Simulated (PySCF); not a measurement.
In(H)2(Cl)(OMe2) (C2H8ClInO), SMILES COC.[Cl][InH2] (of its parts, which are bonded in the computed structure), neutral, multiplicity 1. Atoms are numbered in the order given.

```xyz
13

In    -0.5823    -0.7567     0.0000
H     -1.2171    -0.9633    -1.5983
H     -1.2171    -0.9633     1.5983
Cl     1.8474    -0.7855     0.0000
C      0.1377     2.1426     1.1915
O     -0.4719     1.6297     0.0000
C      0.1377     2.1426    -1.1915
H      0.0707     3.2517     1.2004
H     -0.4273     1.7318     2.0488
H      1.1993     1.8202     1.2587
H      1.1993     1.8202    -1.2587
H      0.0707     3.2517    -1.2004
H     -0.4273     1.7318    -2.0488
```
Charge 0, spin multiplicity 1.

Coordinates come from a PBE-D3(BJ)/def2-SVP optimisation. The def2 effective core potentials stand for the cores of In; spin–orbit coupling is left out.

The numbers are results of PBE/def2-TZVP run with PySCF, not measurements.

The molecule is in vacuum.

Computed frontier levels, gap, dipole moment and polarisability:
| Item | Value |
|---|---|
| highest occupied level | -6.36 eV |
| lowest empty level | -1.33 eV |
| orbital gap | 5.03 eV |
| dipole moment | 3.93 D |
| quadrupole, principal values (traceless, Buckingham form, about the centre of nuclear charge) | -11.81, 0.22, 11.59 D·Å |
| mean static polarisability | 83.6 bohr³ (12.38 Å³) |
| polarisability, principal values | 81.8, 82.8, 86.1 bohr³ |
